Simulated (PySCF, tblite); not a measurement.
Isomers of C5H9BO2. All values are computed: GFN2-xTB (tblite) harmonic vibrations without scaling, gas phase. Errors from tens to a few hundred cm⁻¹ against measured bands are possible. Modes of hydrogen on boron can be 10 to 20 % off. One conformer each.

Electronic energies: PBE0-D3(BJ)/def2-SVP at its own geometries (PySCF, gas phase).

```csv
SMILES,"electronic energy, lowest = 0 (kJ/mol)"
C=CC/C=C/B(O)O,21.0
OB(O)[C@@]12CC[C@@H]1C2,27.6
B1OC[C@@H](C2CC2)O1,48.5
OB(O)[C@@H]1C[C@@H]2C[C@@H]21,36.7
C=CC[C@@H]1COBO1,50.9
C[C@@H]1C/C1=C/B(O)O,40.6
C=C(C)C(=C)B(O)O,0.0
CCC1=CC=[O+][BH2-]O1,106.9
```

How do GFN2-xTB zero-point energies change the relative energies?

```tsv
SMILES	ZPE (kJ/mol)	of it from modes above 1550 cm⁻¹	electronic (kJ/mol)	with ZPE, lowest = 0 (kJ/mol)	lowest mode (cm⁻¹)	rings
C=C(C)C(=C)B(O)O	351.2	191.9	0.0	0.0	33	0
C=CC/C=C/B(O)O	351.4	191.0	21.0	21.2	31	0
OB(O)[C@@]12CC[C@@H]1C2	360.9	170.3	27.6	37.4	50	2
OB(O)[C@@H]1C[C@@H]2C[C@@H]21	361.7	170.7	36.7	47.2	24	2
C[C@@H]1C/C1=C/B(O)O	354.0	181.5	40.6	43.4	37	1
B1OC[C@@H](C2CC2)O1	361.4	161.2	48.5	58.8	58	2
C=CC[C@@H]1COBO1	357.2	170.2	50.9	56.9	54	1
CCC1=CC=[O+][BH2-]O1	350.5	166.4	106.9	106.2	44	1
```

The zero-point energies span 11.2 kJ/mol, from `CCC1=CC=[O+][BH2-]O1` to `OB(O)[C@@H]1C[C@@H]2C[C@@H]21`. The lowest isomer stays, but the order above it changes.

And how do the electronic energies of GFN2-xTB itself compare?

`C=C(C)C(=C)B(O)O` 121.0; `C=CC/C=C/B(O)O` 133.6; `OB(O)[C@@]12CC[C@@H]1C2` 70.1; `OB(O)[C@@H]1C[C@@H]2C[C@@H]21` 87.0; `C[C@@H]1C/C1=C/B(O)O` 122.7; `B1OC[C@@H](C2CC2)O1` 0.0; `C=CC[C@@H]1COBO1` 25.4; `CCC1=CC=[O+][BH2-]O1` 77.5 kJ/mol, lowest = 0. Against the energies above, taken from the same isomer `C=C(C)C(=C)B(O)O`, the largest difference is 169.5 kJ/mol. The two levels were optimised apart and needn't hold the same conformer.

What do entropy and thermal enthalpy add at 298.15 K and 1 bar (rigid rotor, harmonic oscillator, one conformer each)?

```csv
SMILES,point group,symmetry number,S (J/(mol K)),H − H(0) (kJ/mol),ZPE + H − H(0) − TS (kJ/mol)
C=C(C)C(=C)B(O)O,C1,1,402.0,27.58,258.9
C=CC/C=C/B(O)O,C1,1,411.2,27.82,256.6
OB(O)[C@@]12CC[C@@H]1C2,C1,1,365.8,23.30,275.1
C[C@@H]1C/C1=C/B(O)O,C1,1,395.6,26.78,262.8
B1OC[C@@H](C2CC2)O1,C1,1,358.3,21.83,276.4
C=CC[C@@H]1COBO1,C1,1,372.9,23.54,269.5
CCC1=CC=[O+][BH2-]O1,C1,1,382.3,24.91,261.4
```

Not tabulated: `OB(O)[C@@H]1C[C@@H]2C[C@@H]21` (lowest mode only 24 cm⁻¹).

Wall-clock times with 17 atoms in the input: PBE0-D3(BJ)/def2-SVP geometry optimisation in PySCF (8 runs), 66 s to 4.8 min each. They ran on one thread of various Arm Neoverse processors. Each time covers all that its run computed. The hosts were shared with other jobs.
